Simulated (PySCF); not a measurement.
Diatomics of As with the sixth-period p block

PBE with double-zeta basis sets in PySCF, for the lowest determinant that a PBE0 search found; no spin–orbit coupling. De refers to high-spin ground-configuration atoms. A positive dipole means M(−)As(+).

```json
{"M": "Tl", "basis": "def2-SVP", "state (unpaired electrons)": "triplet (π ↑↑)", "Re (Å)": "2.852", "ωe (cm⁻¹)": "153", "De (eV)": "1.90", "μ (D)": "-2.32"}
{"M": "Pb", "basis": "def2-SVP", "state (unpaired electrons)": "doublet (π ↑)", "Re (Å)": "2.555", "ωe (cm⁻¹)": "240", "De (eV)": "2.74", "μ (D)": "-2.15"}
{"M": "At", "basis": "def2-SVP", "state (unpaired electrons)": "triplet (π ↑↑)", "Re (Å)": "2.616", "ωe (cm⁻¹)": "222", "De (eV)": "2.42", "μ (D)": "-0.01"}
```

The shortest bond is that of AsPb (2.555 Å), the longest that of TlAs (2.852 Å). AsPb is bound most strongly (2.74 eV) and TlAs least (1.90 eV).

The state changes along the series, so neighbouring rows are not always alike in their bonding.

These are scalar-relativistic numbers at best; spin–orbit coupling would shift them, the dissociation energy most. States were picked by a PBE0 search and need not be the measured ground states.
